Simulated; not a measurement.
Reactions of GeH8OSi2 (`[OH][GeH2][SiH2][SiH3]`).

Program: an electronic-structure code. Geometries: PBE0-D4/def2-TZVP. ΔE: electronic, gas phase. CCSD(T)/CBS is the MP2 limit (def2-TZVPP, def2-QZVPP) plus CCSD(T) − MP2 in def2-TZVPP, frozen cores. This one scheme is used for every species. Functionals use def2-TZVPP. For Ge outer-core shells are correlated without core-valence functions, which leaves a few kJ/mol of doubt a bond. Scalar relativity is left out up to krypton. One conformer a species, not always the lowest.

| reaction | PBE0-D4 (kJ/mol) | CCSD(T)/CBS(def2) (kJ/mol) |
| --- | --- | --- |
| `[OH][GeH2][SiH2][SiH3]` + `[SiH3][SiH2][SiH2][SiH2][GeH3]` → `[SiH3][SiH2][SiH2][GeH2][SiH2][SiH3]` + `O[SiH2][GeH3]` | -75 | -82 |
| `[OH][GeH2][SiH2][SiH3]` + `C[SiH](O)F` → `C[SiH](O)[GeH2][OH]` + `F[SiH2][SiH3]` | 58 | 57 |
| `[OH][GeH2][SiH2][SiH3]` + `B[SiH2]N` → `B[SiH2]N[SiH3]` + `[OH][GeH2][SiH3]` | -32 | -46 |
| `[OH][GeH2][SiH2][SiH3]` + `FC1NCO1` → `FC1OCN1[SiH3]` + `[OH][GeH2][SiH3]` | -25 | -39 |
| `[OH][GeH2][SiH2][SiH3]` + `[GeH3][SiH2][GeH3]` → `[SiH3][SiH2][GeH2][GeH2][SiH2][GeH3]` + H₂O | -43 | -41 |
| `[OH][GeH2][SiH2][SiH3]` + `CB(O)F` → `[OH][GeH2][F]` + `CB(O)[SiH2][SiH3]` | 116 | 113 |
| `[OH][GeH2][SiH2][SiH3]` + `O[SiH2]N[SiH](O)F` → `O[SiH2][NH][GeH2][OH]` + `O[SiH](F)[SiH2][SiH3]` | 73 | 74 |
| `[OH][GeH2][SiH2][SiH3]` + `SS` → `[OH][GeH2][S]S` + `[SiH3][SiH3]` | -36 | -41 |
| `[OH][GeH2][SiH2][SiH3]` + `CO[SiH](C)O` → `CO[SiH](O)[SiH3]` + `C[SiH2][GeH2][OH]` | 27 | 27 |
| `[OH][GeH2][SiH2][SiH3]` + `CO[SiH](Cl)Cl` → `[SiH3]O[SiH](Cl)Cl` + `C[SiH2][GeH2][OH]` | -168 | -188 |

Largest T1 diagnostic: 0.014, for `CB(O)[SiH2][SiH3]`.

Wall-clock times of runs on species here (3 to 13 atoms): CCSD(T)/def2-QZVPP single point (3 runs), 1.4 to 21 s each on 2 threads, plus one NVIDIA H100 GPU for one of the runs; PBE0-D4/def2-TZVP vibrational analysis (20 runs), 0.8 s to 5.6 min each on 2 to 4 threads. They ran on various AMD EPYC, Arm Neoverse and Intel Xeon processors (where recorded). Some hosts and some GPUs were shared with other jobs. The program was a development build.
